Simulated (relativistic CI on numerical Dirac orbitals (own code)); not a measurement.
**Inner-shell lines of Md70+**

Computed by Dirac-Coulomb-Breit CI, orbitals from a KLI potential per configuration, a model potential for QED, unscaled Slater integrals (own radial code, finite nucleus).

CI space (outside the closed core [Ne] 3s2 3d10): 3p6 4s2 4p, 3p5 4s2 4p 4d, 3p5 4s2 4p 5s, 3p5 4s2 4p 5d, 3p6 4s 4p2, 3p5 4s 4p2 5s. Levels of other configurations are missing.

The table holds the strongest lines. The upper levels have an inner-shell vacancy. Auger decay, open to those above the ionisation limit, is not computed, and radiative decays to configurations outside the model are missing too. Absolute energies can be off by a few tenths of a per cent, so close lines can change order. LS names give the leading component, which can be well under half, for lower levels too. Brackets number the levels in order of energy.

| λ (Å) | Upper | Lower | A (s⁻¹) | gA (s⁻¹) |
| --- | --- | --- | --- | --- |
| 2.40719 | 3p5 4s2 4p 4d 2D_5/2 [40] | 3p6 4s2 4p 2P°_3/2 [3] | 2.03e+14 | 1.22e+15 |
| 2.40364 | 3p5 4s2 4p 4d 2P_3/2 [42] | 3p6 4s2 4p 2P°_3/2 [3] | 1.65e+14 | 6.61e+14 |
| 2.40315 | 3p5 4s2 4p 4d 2P_1/2 [21] | 3p6 4s2 4p 2P°_1/2 [1] | 5.23e+14 | 1.05e+15 |
| 2.40212 | 3p5 4s2 4p 4d 2D_3/2 [23] | 3p6 4s2 4p 2P°_1/2 [1] | 5.08e+14 | 2.03e+15 |
| 2.40192 | 3p5 4s2 4p 4d 2D_5/2 [44] | 3p6 4s2 4p 2P°_3/2 [3] | 2.91e+14 | 1.75e+15 |
| 2.40171 | 3p5 4s2 4p 4d 2P_1/2 [45] | 3p6 4s2 4p 2P°_3/2 [3] | 3.17e+14 | 6.34e+14 |
| 2.39621 | 3p5 4s2 4p 4d 2P_3/2 [47] | 3p6 4s2 4p 2P°_3/2 [3] | 3.35e+14 | 1.34e+15 |
| 2.39394 | 3p5 4s2 4p 4d 2S_1/2 [49] | 3p6 4s2 4p 2P°_3/2 [3] | 2.08e+14 | 4.16e+14 |
| 2.39176 | 3p5 4s2 4p 4d 2D_5/2 [50] | 3p6 4s2 4p 2P°_3/2 [3] | 3.58e+13 | 2.15e+14 |
| 1.91895 | 3p5 4s2 4p 5s 2D_3/2 [56] | 3p6 4s2 4p 2P°_1/2 [1] | 4.80e+13 | 1.92e+14 |
| 1.91811 | 3p5 4s 4p2 5s 4D°_5/2 [100] | 3p6 4s 4p2 4P_3/2 [4] | 4.20e+13 | 2.52e+14 |
| 1.91806 | 3p5 4s 4p2 5s 4D°_7/2 [106] | 3p6 4s 4p2 2D_5/2 [5] | 3.97e+13 | 3.18e+14 |
| 1.91732 | 3p5 4s2 4p 5s 2D_5/2 [87] | 3p6 4s2 4p 2P°_3/2 [3] | 4.48e+13 | 2.69e+14 |
| 1.91532 | 3p5 4s 4p2 5s 2D°_5/2 [110] | 3p6 4s 4p2 2D_5/2 [5] | 2.76e+13 | 1.65e+14 |
| 1.88808 | 3p5 4s2 4p 4d 2D_3/2 [58] | 3p6 4s2 4p 2P°_1/2 [1] | 1.84e+14 | 7.37e+14 |
| 1.8863 | 3p5 4s2 4p 4d 4D_3/2 [92] | 3p6 4s2 4p 2P°_3/2 [3] | 8.09e+13 | 3.24e+14 |
| 1.88408 | 3p5 4s2 4p 4d 4D_3/2 [95] | 3p6 4s2 4p 2P°_3/2 [3] | 1.14e+14 | 4.56e+14 |
| 1.88369 | 3p5 4s2 4p 4d 2D_5/2 [96] | 3p6 4s2 4p 2P°_3/2 [3] | 1.86e+14 | 1.12e+15 |
| 1.88356 | 3p5 4s2 4p 4d 4P_1/2 [97] | 3p6 4s2 4p 2P°_3/2 [3] | 1.92e+14 | 3.85e+14 |
| 1.88311 | 3p5 4s2 4p 4d 2P_1/2 [59] | 3p6 4s2 4p 2P°_1/2 [1] | 1.95e+14 | 3.90e+14 |
| 1.77853 | 3p5 4s2 4p 5d 2D_3/2 [77] | 3p6 4s2 4p 2P°_1/2 [1] | 7.41e+13 | 2.96e+14 |
| 1.77827 | 3p5 4s2 4p 5d 2P_1/2 [80] | 3p6 4s2 4p 2P°_1/2 [1] | 2.81e+14 | 5.63e+14 |
| 1.77823 | 3p5 4s2 4p 5d 2D_3/2 [81] | 3p6 4s2 4p 2P°_1/2 [1] | 2.07e+14 | 8.29e+14 |
| 1.77684 | 3p5 4s2 4p 5d 2D_5/2 [150] | 3p6 4s2 4p 2P°_3/2 [3] | 2.13e+14 | 1.28e+15 |
| 1.77679 | 3p5 4s2 4p 5d 2P_3/2 [151] | 3p6 4s2 4p 2P°_3/2 [3] | 2.65e+14 | 1.06e+15 |
| 1.77627 | 3p5 4s2 4p 5d 2S_1/2 [152] | 3p6 4s2 4p 2P°_3/2 [3] | 2.87e+14 | 5.73e+14 |
| 1.77438 | 3p5 4s2 4p 5d 2D_5/2 [156] | 3p6 4s2 4p 2P°_3/2 [3] | 3.37e+13 | 2.02e+14 |
| 1.76791 | 3p5 4s2 4p 5d 2D_5/2 [158] | 3p6 4s2 4p 2P°_3/2 [3] | 3.50e+13 | 2.10e+14 |
| 1.46923 | 3p5 4s2 4p 5d 2D_3/2 [185] | 3p6 4s2 4p 2P°_1/2 [1] | 8.13e+13 | 3.25e+14 |
| 1.46895 | 3p5 4s2 4p 5d 2P_1/2 [186] | 3p6 4s2 4p 2P°_1/2 [1] | 1.27e+14 | 2.54e+14 |
| 1.46815 | 3p5 4s2 4p 5d 4D_3/2 [211] | 3p6 4s2 4p 2P°_3/2 [3] | 5.81e+13 | 2.33e+14 |
| 1.46734 | 3p5 4s2 4p 5d 2D_5/2 [215] | 3p6 4s2 4p 2P°_3/2 [3] | 1.24e+14 | 7.43e+14 |
| 1.46733 | 3p5 4s2 4p 5d 4D_3/2 [216] | 3p6 4s2 4p 2P°_3/2 [3] | 6.87e+13 | 2.75e+14 |
| 1.46679 | 3p5 4s2 4p 5d 4D_1/2 [217] | 3p6 4s2 4p 2P°_3/2 [3] | 9.70e+13 | 1.94e+14 |
| 1.46482 | 3p5 4s2 4p 5d 2D_3/2 [187] | 3p6 4s2 4p 2P°_1/2 [1] | 4.46e+13 | 1.78e+14 |

The calculation behind this needed 0.48 s of wall time on one thread (processor not recorded).
